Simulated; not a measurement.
All-electron atom: neutral hydrogen in 1s1. Calculated with a radial shooting solver on a logarithmic mesh with Libxc functionals: scalar-relativistic Kohn-Sham, LB94 model potential, spin-polarised, spherical densities, finite nucleus; open shells are filled with parallel spins first; Gaussian nuclear charge, rms radius 0.8783 fm.

Radial electron density D(r) = 4 pi r^2 rho(r):

```
   r/bohr * D(r) (the largest magnitude, 0.523, reaches the edge; | marks zero)
   0.1164 |   *
    0.125 |    *
   0.1355 |     *
   0.1456 |     *
   0.1577 |      *
   0.1695 |       *
   0.1836 |         *
   0.1973 |          *
   0.2137 |           *
   0.2297 |             *
   0.2488 |              *
   0.2674 |                *
   0.2896 |                  *
   0.3113 |                    *
   0.3372 |                       *
   0.3624 |                         *
   0.3925 |                            *
   0.4218 |                              *
    0.457 |                                 *
   0.4911 |                                    *
    0.532 |                                       *
   0.5717 |                                         *
   0.6193 |                                            *
   0.6656 |                                              *
    0.721 |                                                 *
   0.7748 |                                                   *
   0.8394 |                                                    *
    0.902 |                                                     *
   0.9771 |                                                      *
     1.05 |                                                      *
    1.138 |                                                     *
    1.222 |                                                    *
    1.324 |                                                  *
    1.423 |                                                *
    1.542 |                                            *
    1.657 |                                         *
    1.795 |                                     *
    1.929 |                                *
    2.089 |                            *
    2.245 |                        *
    2.432 |                   *
    2.614 |               *
    2.832 |            *
    3.043 |         *
    3.297 |      *
    3.543 |    *
    3.838 |  *
    4.124 | *
    4.468 |*
    4.801 |*
    5.201 *
    5.589 *
    6.055 *
```

D(r) has 1 maximum, at r = 1.01 bohr.

The run behind this took 3.9 s of wall time on one thread (processor not recorded).
